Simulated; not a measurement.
# Molecular dynamics of C₄H₈OSi

Input:

```yaml
crystal:
  periodic: [false, false, false]
  atoms:
    - { symbol: O, position_ang: [-2.785394, -0.946787, 0.713129] }
    - { symbol: Si, position_ang: [-1.32341, -1.494351, -0.099488] }
    - { symbol: C, position_ang: [0.124886, -0.283717, 0.014788] }
    - { symbol: C, position_ang: [1.412785, -0.411874, 0.250741] }
    - { symbol: C, position_ang: [1.693775, 1.082771, 0.10512] }
    - { symbol: C, position_ang: [0.18212, 1.219588, -0.206891] }
    - { symbol: H, position_ang: [-2.911352, -0.019056, 0.382489] }
    - { symbol: H, position_ang: [-0.896396, -2.709681, 0.551266] }
    - { symbol: H, position_ang: [-1.617617, -1.678089, -1.511053] }
    - { symbol: H, position_ang: [2.077539, -1.224085, 0.386219] }
    - { symbol: H, position_ang: [2.001914, 1.640143, 0.966192] }
    - { symbol: H, position_ang: [2.349712, 1.351363, -0.765492] }
    - { symbol: H, position_ang: [-0.435041, 1.838847, 0.439424] }
    - { symbol: H, position_ang: [-0.050571, 1.488603, -1.24707] }
basis:
  gaussian: { orbitals: STO-3G }
hamiltonian:
  xc: pbe0
  dispersion: d4
md:
  timestep: 0.5
  n_steps: 250
  ensemble: nve
  temperature: 400.0
  initial_velocities: maxwell_boltzmann
  seed: 175628
scf:
  lower_state_search: "off"
```

Run as:

```bash
$ dft run input.yaml --threads 1 --pin off --max-ram 2048MiB --backend cpu --events-out ev --progress --plain --runs-dir out
```

It goes on from the last frame of an earlier run, with new velocities.

Output, in part (step lines, the closing report, with atoms numbered from 0):

```
md step     0: t =     0.00 fs  T =   400.0 K  F+E_penalty+E_count = -14021.21237627 eV  E_kin = 0.620448 eV  conserved = -14020.59192828 eV  (14 SCF iters)
[... lines left out ...]
Total energy: -14021.04524986 eV, -515.2639091266 hartree
Atom 0 at    -2.522894    -1.114545     1.050740 Å, force     0.335386    -0.156150    -0.492948 eV/Å
Atom 1 at    -1.404927    -1.399851    -0.274158 Å, force    -1.155860     0.330713     0.459914 eV/Å
Atom 2 at     0.046091    -0.265829    -0.060428 Å, force     0.524607    -1.274450    -0.235171 eV/Å
Atom 3 at     1.247381    -0.389831     0.543782 Å, force    -0.211464     2.572547    -0.435861 eV/Å
Atom 4 at     1.659416     1.132930     0.229152 Å, force     1.779317    -4.185715    -1.725826 eV/Å
Atom 5 at     0.338091     1.122889    -0.568409 Å, force    -1.335569     2.421508     0.115908 eV/Å
Atom 6 at    -2.975743    -0.235657     0.765869 Å, force     0.360246    -0.452221     0.068981 eV/Å
Atom 7 at    -0.953379    -2.795356    -0.280477 Å, force    -0.299541     0.520770     0.118105 eV/Å
Atom 8 at    -2.182795    -1.058032    -1.472950 Å, force     0.626954    -0.225632     0.084861 eV/Å
Atom 9 at     1.725609    -1.155300     1.139159 Å, force     0.315932    -0.515253     0.310323 eV/Å
Atom 10 at     1.778877     1.686055     1.131384 Å, force    -0.150889     1.342843     1.000000 eV/Å
Atom 11 at     2.578256     1.203530    -0.438523 Å, force    -0.985277     0.191630     1.023296 eV/Å
Atom 12 at    -0.374439     1.922120    -0.245278 Å, force     0.240994    -0.447453    -0.274395 eV/Å
Atom 13 at     0.487335     1.229150    -1.654821 Å, force    -0.044837    -0.123137    -0.017189 eV/Å
Dipole moment:     0.044128     0.139939    -0.207044 e Å
```

The steps, from the saved trajectory:

```
time (fs)  T (K)  potential energy less start (eV)  conserved less start (meV/atom)
      0.0    400                             0.000                             0.00
      4.0    310                             0.139                             0.01
      8.0    225                             0.272                             0.01
     12.0    322                             0.121                            -0.03
     16.0    340                             0.093                             0.02
     20.0    266                             0.209                             0.04
     24.0    265                             0.210                             0.00
     28.0    257                             0.221                             0.00
     32.0    352                             0.074                            -0.03
     36.0    311                             0.138                             0.03
     40.0    204                             0.305                             0.10
     44.0    239                             0.251                             0.09
     48.0    328                             0.112                             0.02
     52.0    262                             0.214                             0.01
     56.0    254                             0.227                             0.00
     60.0    319                             0.125                            -0.02
     64.0    254                             0.227                             0.03
     68.0    315                             0.132                            -0.01
     72.0    317                             0.129                             0.00
     76.0    250                             0.233                             0.01
     80.0    306                             0.146                            -0.02
     84.0    334                             0.103                             0.01
     88.0    267                             0.207                             0.04
     92.0    215                             0.288                             0.11
     96.0    348                             0.081                             0.01
    100.0    295                             0.163                             0.03
    104.0    271                             0.200                             0.05
    108.0    325                             0.116                            -0.02
    112.0    288                             0.173                            -0.01
    116.0    343                             0.089                             0.00
    120.0    314                             0.133                             0.03
    124.0    292                             0.167                             0.01
```

The run went to its last step. The conserved energy stayed within 0.12 meV per atom of its start (net change -0.0029 meV per atom), so the integration is sound. A run of 0.12 ps of so small a system gives no equilibrium averages. Limits of this set-up: minimal basis.

The same pairs are bonded in the first frame and the last. Pairs count as bonded within 1.25 times the sum of covalent radii (0.12 Å more for H–H).

Last frame:

```xyz
14
Properties=species:S:1:pos:R:3
O -2.523 -1.115 1.051
Si -1.405 -1.400 -0.274
C 0.046 -0.266 -0.060
C 1.247 -0.390 0.544
C 1.659 1.133 0.229
C 0.338 1.123 -0.568
H -2.976 -0.236 0.766
H -0.953 -2.795 -0.281
H -2.183 -1.058 -1.473
H 1.726 -1.155 1.139
H 1.779 1.686 1.131
H 2.578 1.204 -0.439
H -0.374 1.922 -0.245
H 0.487 1.229 -1.655
```

Time of the run: 10 min on 1 thread of Arm Neoverse V1, with other jobs on the host, peak memory 0.21 GiB.
